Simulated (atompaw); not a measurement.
Building the PAW (atompaw) potential for gallium (PBE, scalar-relativistic).

```json
{
 "Element": "Ga",
 "Generator": "atompaw 4.2.0.5",
 "Type": "PAW",
 "Functional": "PBE",
 "Relativity": "scalar-relativistic",
 "Frozen core": "[Ar]",
 "Valence charge": "13",
 "Reference configuration": "3d10 4s2 4p0 (charge +1)",
 "Partial waves": "4s (bound): rc 0.85 bohr; 4s channel at 2.8 Ry: rc 2.65 bohr; 4p (bound, empty): rc 2.65 bohr; 4p channel at 0.85 Ry: rc 2.65 bohr; 3d (bound): rc 1.05 bohr; 3d channel at -1.7 Ry: rc 1.05 bohr; 4f channel at 0.05 Ry: rc 2.35 bohr; 4f channel at 0.95 Ry: rc 1.88 bohr",
 "Local potential": "bessel scheme, radius 1.90 bohr",
 "Core correction": "smooth core density matched at 1.40 bohr",
 "Augmentation charge": "besselshape compensation charge, radius 2.35 bohr; PAW radius 2.65 bohr; waves and projectors: custom polynom2 7 10 vanderbiltortho"
}
```

All-electron outer shells of the reference configuration (PBE, scalar-relativistic, ld1.x):

| shell | level (eV) | outermost node (bohr) | outermost maximum (bohr) |
| --- | --- | --- | --- |
| 3p | -107.14 | 0.24 | 0.56 |
| 3d | -27.42 | – | 0.53 |
| 4s | -16.33 | 0.80 | 1.85 |
| 4p | -9.07 | 0.87 | 2.32 |

(1) Is the overlap operator S = 1 + Σ q|β⟩⟨β| positive definite (Bessel basis up to 400 Ry)?

A Bessel basis up to 400 Ry misses an occupied level by 0.19 Ry, so cutoffs and ghosts were not judged.

Answers

(1) Yes: its lowest eigenvalue is 0.33 (f channel).

Run time: the atompaw run behind this needed 2.8 s on one thread (processor not recorded).
